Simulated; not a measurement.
The numbers below are computed, except where a source is named.
Es6+, configuration [Rn] 5f7.

Level of theory: scalar-relativistic Kohn-Sham, PBE, spin-polarised, spherical densities, finite nucleus; open shells are filled with parallel spins first (spin-orbit coupling, left out, can overturn this in heavy ions); Fermi nuclear charge, rms radius 5.85 fm (estimated from 0.836 A^(1/3) + 0.57 fm) (a radial shooting solver on a logarithmic mesh with Libxc functionals).

Energy parts (hartree):
part                       energy
total                 -33786.6164
kinetic                41060.0068
electron-nucleus      -86454.5119
Hartree                12144.8290
exchange-correlation    -536.9404

Orbitals (lengths in bohr, moments of r in powers of bohr):
1s down: occ. 1; eigenvalue (hartree) -5110.912; <1/r> 140.8
1s up: occ. 1; eigenvalue (hartree) -5110.912; <1/r> 140.8
2s up: occ. 1; eigenvalue (hartree) -986.2364; <1/r> 33.25
2s down: occ. 1; eigenvalue (hartree) -986.2350; <1/r> 33.25
2p up: occ. 3; eigenvalue (hartree) -797.1598; <1/r> 26.56
2p down: occ. 3; eigenvalue (hartree) -797.1584; <1/r> 26.56
3s up: occ. 1; eigenvalue (hartree) -257.2102; <1/r> 12.16
3s down: occ. 1; eigenvalue (hartree) -257.1677; <1/r> 12.17
3p up: occ. 3; eigenvalue (hartree) -205.5938; <1/r> 10.31
3p down: occ. 3; eigenvalue (hartree) -205.5485; <1/r> 10.31
3d up: occ. 5; eigenvalue (hartree) -165.7124; <1/r> 9.473
3d down: occ. 5; eigenvalue (hartree) -165.6766; <1/r> 9.474
4s up: occ. 1; eigenvalue (hartree) -70.64121; <1/r> 5.333
4s down: occ. 1; eigenvalue (hartree) -70.61464; <1/r> 5.331
4p up: occ. 3; eigenvalue (hartree) -53.82256; <1/r> 4.594
4p down: occ. 3; eigenvalue (hartree) -53.80069; <1/r> 4.594
4d up: occ. 5; eigenvalue (hartree) -38.63426; <1/r> 4.145
4d down: occ. 5; eigenvalue (hartree) -38.60953; <1/r> 4.145
4f up: occ. 7; eigenvalue (hartree) -23.18885; <1/r> 3.807
4f down: occ. 7; eigenvalue (hartree) -23.14864; <1/r> 3.807
5s up: occ. 1; eigenvalue (hartree) -18.69763; <1/r> 2.462
5s down: occ. 1; eigenvalue (hartree) -18.56862; <1/r> 2.472
5p up: occ. 3; eigenvalue (hartree) -13.31567; <1/r> 2.101
5p down: occ. 3; eigenvalue (hartree) -13.15184; <1/r> 2.110
5d up: occ. 5; eigenvalue (hartree) -8.11085; <1/r> 1.776
5d down: occ. 5; eigenvalue (hartree) -7.92303; <1/r> 1.783
6s up: occ. 1; eigenvalue (hartree) -5.08219; <1/r> 1.107
6s down: occ. 1; eigenvalue (hartree) -4.92979; <1/r> 1.093
6p up: occ. 3; eigenvalue (hartree) -3.63393; <1/r> 0.9055
6p down: occ. 3; eigenvalue (hartree) -3.52604; <1/r> 0.8881
5f up: occ. 7; eigenvalue (hartree) -3.26303; <1/r> 1.319
5f down: occ. 0; eigenvalue (hartree) -3.07876; <1/r> 1.307
6d up: occ. 0; eigenvalue (hartree) -2.27354; <1/r> 0.6875
6d down: occ. 0; eigenvalue (hartree) -2.21494; <1/r> 0.6711
7s up: occ. 0; eigenvalue (hartree) -2.03976; <1/r> 0.5311
7s down: occ. 0; eigenvalue (hartree) -2.00569; <1/r> 0.5247

The highest occupied level is 5f up at -88.791 eV. The spin density at the nucleus is -25.2 e/bohr^3 (1s 0.1, 2s -5.6, 3s -40.2, 4s 37.8, 5s -133.5, 6s 116.2). The electron density at the nucleus is 1.256e+07 e/bohr^3 (large components only). For comparison, the ionisation energy in NIST's Atomic Spectra Database is 97 eV (theoretical). In exact Kohn-Sham theory the highest level is minus the ionisation energy, but local and semilocal functionals leave it too shallow, through self-interaction and a potential that decays too fast; potentials with the right tail come closer. Spin moment in Bohr magnetons: 7. Summed over all electrons, <r^2> = 39.09 bohr^2, which gives a Langevin (diamagnetic) susceptibility term of -31 x 10^-6 cm^3/mol.

Timing: the run behind this took 0.36 s (wall time) on one thread (processor not recorded).
